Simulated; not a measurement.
Reactions of `C[O][GeH2][CH3]`.

Program: an electronic-structure code. Geometries: PBE0-D4/def2-TZVP. ΔE: electronic, gas phase. CBS: MP2 limit from def2 TZ/QZ plus the TZ coupled-cluster correction, frozen cores. This one scheme is used for every species. Functionals use def2-TZVPP. Elements past krypton have def2 core potentials. For Ge, I, In, Sn outer-core shells are correlated without core-valence functions, which leaves a few kJ/mol of doubt a bond. Scalar relativity is left out up to krypton. Each species was taken in one conformer, which may not be the lowest.

```
                                                                            reaction  ωB97X-V (kcal/mol)  MP2/CBS(def2) (kcal/mol)  CCSD(T)/CBS(def2) (kcal/mol)
`C[O][GeH2][CH3]` + `CC(C)(C)[NH][InH2]` → `C[O][GeH]([CH3])[NH]C(C)(C)C` + `[InH3]`                -0.6                       3.5                           2.6
                                 `C[O][GeH2][CH3]` + `N#CO` → `COC#N` + `C[O][GeH3]`                17.2                      20.8                          19.4
                         `C[O][GeH2][CH3]` + `BCC#CF` → `[CH3][GeH2][C]#CF` + `BCOC`                13.7                      15.3                          14.2
                            `C[O][GeH2][CH3]` + `FCCCS` → `C[O][GeH2][SH]` + `CCCCF`               -16.5                     -16.1                         -16.1
                              `C[O][GeH2][CH3]` + `C=N` → `C=[N][GeH2][CH3]` + CH₃OH                 7.0                       5.8                           6.5
                   `C[O][GeH2][CH3]` + `[SnH3][I]` → `C[O][GeH2][I]` + `[CH3][SnH3]`                10.2                      10.6                          10.6
                                   `C[O][GeH2][CH3]` + BH₃ → `[BH2][GeH2][O]C` + CH₄                -1.2                       0.2                          -1.1
                                    `C[O][GeH2][CH3]` + H₂O → `C[O][GeH2][OH]` + CH₄               -12.1                     -10.2                         -10.2
                     `C[O][GeH2][CH3]` + `B[SiH2]N` → `[BH2][GeH2][O]C` + `C[SiH2]N`                -4.5                      -5.2                          -4.9
                          `C[O][GeH2][CH3]` + `N=CO` → `[CH3][GeH2]/[N]=C\O` + CH₃OH                 8.5                       7.0                           7.5
```

Largest T1 diagnostic: 0.014, for `CC(C)(C)[NH][InH2]`.

Wall-clock times of runs on species here (3 to 26 atoms): PBE0-D4/def2-TZVPP single point (28 runs), 0.2 to 9 s each on 2 to 6 threads, plus one NVIDIA H100 GPU for 2 of the runs; wB97X-V/def2-TZVPP single point (28 runs), 0.5 to 26 s each on 2 to 6 threads, plus one NVIDIA H100 GPU for 2 of the runs; CCSD(T)/def2-TZVPP single point (28 runs), 0.3 s to 11 min each on 2 to 6 threads, plus one NVIDIA H100 GPU for 3 of the runs; PBE0-D4/def2-TZVP vibrational analysis (22 runs), 0.8 s to 6.6 min each on 2 to 4 threads. They ran on various AMD EPYC, Arm Neoverse and Intel Xeon processors (where recorded). Some hosts and some GPUs were shared, and the program was a development build.
